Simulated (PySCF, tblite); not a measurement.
Isomers of C5H11OSi (doublet state). Computed values, GFN2-xTB/tblite, gas phase, harmonic and unscaled. The method is semi-empirical: single wavenumbers can be off by several per cent or more. Modes of hydrogen on silicon can be 10 to 20 % off. One conformer each. Open shells enter through the occupations alone, without spin polarisation, and single modes of such species can be off by tens of per cent.

Electronic energies: B3LYP/pcH-1 single points on the GFN2-xTB geometries (PySCF, gas phase).

| SMILES | electronic energy, lowest = 0 (kJ/mol) |
| --- | --- |
| C[C@@H]1[CH]CC[SiH2]O1 | 21.4 |
| C=CO[SiH2]C[CH]C | 65.1 |
| C=CO[SiH2][CH]CC | 63.1 |
| OC[C@@H]1C[CH]C[SiH2]1 | 130.6 |
| C[C@@H]1C[CH]C[SiH2]O1 | 0.0 |
| C=C([CH]O[SiH3])CC | 44.6 |
| C=[C]O[SiH2]CCC | 117.9 |

Question: How do GFN2-xTB zero-point energies change the relative energies?

Answer: 
```json
{"SMILES": "C[C@@H]1C[CH]C[SiH2]O1", "ZPE (kJ/mol)": "381.8", "of it from modes above 1550 cm⁻¹": "188.6", "electronic (kJ/mol)": "0.0", "with ZPE, lowest = 0 (kJ/mol)": "0.0", "lowest mode (cm⁻¹)": "104", "rings": "1"}
{"SMILES": "C[C@@H]1[CH]CC[SiH2]O1", "ZPE (kJ/mol)": "379.9", "of it from modes above 1550 cm⁻¹": "188.2", "electronic (kJ/mol)": "21.4", "with ZPE, lowest = 0 (kJ/mol)": "19.5", "lowest mode (cm⁻¹)": "65", "rings": "1"}
{"SMILES": "C=C([CH]O[SiH3])CC", "ZPE (kJ/mol)": "368.0", "of it from modes above 1550 cm⁻¹": "186.8", "electronic (kJ/mol)": "44.6", "with ZPE, lowest = 0 (kJ/mol)": "30.8", "lowest mode (cm⁻¹)": "39", "rings": "0"}
{"SMILES": "C=CO[SiH2][CH]CC", "ZPE (kJ/mol)": "371.8", "of it from modes above 1550 cm⁻¹": "199.7", "electronic (kJ/mol)": "63.1", "with ZPE, lowest = 0 (kJ/mol)": "53.2", "lowest mode (cm⁻¹)": "29", "rings": "0"}
{"SMILES": "C=CO[SiH2]C[CH]C", "ZPE (kJ/mol)": "368.7", "of it from modes above 1550 cm⁻¹": "199.8", "electronic (kJ/mol)": "65.1", "with ZPE, lowest = 0 (kJ/mol)": "52.0", "lowest mode (cm⁻¹)": "38", "rings": "0"}
{"SMILES": "C=[C]O[SiH2]CCC", "ZPE (kJ/mol)": "372.3", "of it from modes above 1550 cm⁻¹": "198.8", "electronic (kJ/mol)": "117.9", "with ZPE, lowest = 0 (kJ/mol)": "108.5", "lowest mode (cm⁻¹)": "30", "rings": "0"}
{"SMILES": "OC[C@@H]1C[CH]C[SiH2]1", "ZPE (kJ/mol)": "377.3", "of it from modes above 1550 cm⁻¹": "189.7", "electronic (kJ/mol)": "130.6", "with ZPE, lowest = 0 (kJ/mol)": "126.1", "lowest mode (cm⁻¹)": "56", "rings": "1"}
```

The zero-point energies span 13.8 kJ/mol, from `C=C([CH]O[SiH3])CC` to `C[C@@H]1C[CH]C[SiH2]O1`. The lowest isomer stays, but the order above it changes.

Question: And how do the electronic energies of GFN2-xTB itself compare?

Answer: `C[C@@H]1C[CH]C[SiH2]O1` 0.0; `C[C@@H]1[CH]CC[SiH2]O1` 25.0; `C=C([CH]O[SiH3])CC` 15.4; `C=CO[SiH2][CH]CC` 114.1; `C=CO[SiH2]C[CH]C` 117.7; `C=[C]O[SiH2]CCC` 148.7; `OC[C@@H]1C[CH]C[SiH2]1` 208.6 kJ/mol, lowest = 0. Against the energies above, taken from the same isomer `C[C@@H]1C[CH]C[SiH2]O1`, the largest difference is 78.0 kJ/mol.

Question: What do entropy and thermal enthalpy add at 298.15 K and 1 bar (rigid rotor, harmonic oscillator, one conformer each)?

Answer: 
```json
{"SMILES": "C[C@@H]1C[CH]C[SiH2]O1", "point group": "C1", "symmetry number": "1", "S (J/(mol K))": "372.6", "H − H(0) (kJ/mol)": "24.58", "ZPE + H − H(0) − TS (kJ/mol)": "295.2"}
{"SMILES": "C[C@@H]1[CH]CC[SiH2]O1", "point group": "C1", "symmetry number": "1", "S (J/(mol K))": "382.9", "H − H(0) (kJ/mol)": "25.46", "ZPE + H − H(0) − TS (kJ/mol)": "291.2"}
{"SMILES": "C=C([CH]O[SiH3])CC", "point group": "C1", "symmetry number": "1", "S (J/(mol K))": "420.2", "H − H(0) (kJ/mol)": "29.05", "ZPE + H − H(0) − TS (kJ/mol)": "271.7"}
{"SMILES": "C=CO[SiH2][CH]CC", "point group": "C1", "symmetry number": "1", "S (J/(mol K))": "431.5", "H − H(0) (kJ/mol)": "29.65", "ZPE + H − H(0) − TS (kJ/mol)": "272.8"}
{"SMILES": "C=CO[SiH2]C[CH]C", "point group": "C1", "symmetry number": "1", "S (J/(mol K))": "436.2", "H − H(0) (kJ/mol)": "30.48", "ZPE + H − H(0) − TS (kJ/mol)": "269.1"}
{"SMILES": "C=[C]O[SiH2]CCC", "point group": "C1", "symmetry number": "1", "S (J/(mol K))": "434.2", "H − H(0) (kJ/mol)": "30.03", "ZPE + H − H(0) − TS (kJ/mol)": "272.9"}
{"SMILES": "OC[C@@H]1C[CH]C[SiH2]1", "point group": "C1", "symmetry number": "1", "S (J/(mol K))": "386.3", "H − H(0) (kJ/mol)": "25.81", "ZPE + H − H(0) − TS (kJ/mol)": "287.9"}
```

S holds R ln(2S + 1) for the spin.

Wall time of the runs with 18 atoms in the input: PySCF (7 runs), 77 s to 2.4 min each. They ran on one thread of various AMD EPYC and Arm Neoverse processors. The hosts were shared with other jobs.
